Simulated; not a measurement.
Am3+, configuration [Rn] 5f5 7p1 (not the ground configuration).

All-electron calculation, Dirac Kohn-Sham, PBE, spin-unpolarised, spherical densities, finite nucleus; open shells are shared between the two j in proportion to 2j + 1; Fermi nuclear charge, rms radius 5.9048 fm. Program: a radial shooting solver on a logarithmic mesh with Libxc functionals.

Energy parts (hartree):
| part | energy |
|---|---|
| total | -30493.9953 |
| kinetic | 37958.3083 |
| electron-nucleus | -79150.0160 |
| Hartree | 11204.5074 |
| exchange-correlation | -506.7950 |

Orbitals (lengths in bohr, moments of r in powers of bohr; r(max) is where P^2 peaks):
orbital,occ.,eigenvalue (hartree),<r^4>,r(max)
1s1/2,2,-4597.843,1.653e-07,0.007664
2s1/2,2,-870.4253,0.00002204,0.04622
2p1/2,2,-841.3664,0.00001244,0.03266
2p3/2,4,-676.2160,0.00002484,0.04199
3s1/2,2,-222.9903,0.0007824,0.1307
3p1/2,2,-209.5089,0.0006580,0.1206
3p3/2,4,-171.1368,0.001088,0.1391
3d3/2,4,-149.6265,0.0006824,0.1067
3d5/2,6,-141.9821,0.0007864,0.1115
4s1/2,2,-58.85311,0.01561,0.2903
4p1/2,2,-52.66867,0.01573,0.2858
4p3/2,4,-42.50148,0.02472,0.3212
4d3/2,4,-32.62256,0.02544,0.3084
4d5/2,6,-30.77195,0.02876,0.3184
4f5/2,6,-17.77154,0.02896,0.2688
4f7/2,8,-17.27586,0.03072,0.2731
5s1/2,2,-14.25386,0.2696,0.5980
5p1/2,2,-11.78341,0.3179,0.6129
5p3/2,4,-9.27678,0.5026,0.6849
5d3/2,4,-5.63416,0.8108,0.7333
5d5/2,6,-5.25781,0.9272,0.7563
6s1/2,2,-3.08335,5.921,1.254
6p1/2,2,-2.33190,8.945,1.355
6p3/2,4,-1.88606,15.10,1.538
5f5/2,2.14286,-1.37165,5.217,0.9288
5f7/2,2.85714,-1.32115,5.744,0.9459
6d3/2,0,-1.00545,51.43,1.947
6d5/2,0,-0.96398,59.28,2.020
7s1/2,0,-0.93875,146.3,2.819
7p1/2,0.333333,-0.74997,249.2,3.226
7p3/2,0.666667,-0.66904,369.4,3.621
6f5/2,0,-0.40213,759.9,4.026
6f7/2,0,-0.39935,785.2,4.068

The highest occupied level is 7p3/2 at -18.206 eV. The configuration is held as typed, so some empty levels lie below it. Summed over all electrons, <r^2> = 62.26 bohr^2, which gives a Langevin (diamagnetic) susceptibility term of -49.3 x 10^-6 cm^3/mol. The density falls to 0.001 e/bohr^3 at r = 4.50 bohr. The electron density at the nucleus is 7.883e+06 e/bohr^3.

The calculation behind this took 0.21 s on one thread (processor not recorded).
